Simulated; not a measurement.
Results of a calculation; reference values are marked as such.
All-electron atom: O I in [He] 2s1 2p4 3p1 (not the ground configuration).

Level of theory: non-relativistic Kohn-Sham, PBE, spin-polarised, spherical densities, point nucleus; open shells are filled with parallel spins first (a radial shooting solver on a logarithmic mesh with Libxc functionals).

Energy parts (eV):
total: -2015.326
kinetic: 2010.840
electron-nucleus: -4712.649
Hartree: 905.436
exchange-correlation: -218.954

Orbitals (lengths in bohr, moments of r in powers of bohr):
orbital  occ.  eigenvalue (eV)     <r>   <1/r>
1s up       1        -528.1466  0.1998   7.623
1s down     1        -525.8556  0.1994   7.632
2s up       1         -36.7633   1.074   1.353
2s down     0         -30.3496   1.118   1.303
2p up       3         -21.4819   1.090   1.224
2p down     1         -15.4706   1.181   1.160
3p up       1          -1.6052   6.094  0.2092

The highest occupied level is 3p up at -1.605 eV. The configuration is held as typed, so some empty levels lie below it. Virial ratio -V/T = 2.00223. Summed over all electrons, <r^2> = 50.85 bohr^2, which gives a Langevin (diamagnetic) susceptibility term of -40.3 x 10^-6 cm^3/mol. The density falls to 0.001 e/bohr^3 at r = 3.44 bohr. Spin moment in Bohr magnetons: 4. The spin density at the nucleus is 8.788 e/bohr^3 (1s -0.286, 2s 9.074), a Fermi contact field of 461 T.

The calculation behind this took 0.09 s on one thread (processor not recorded).
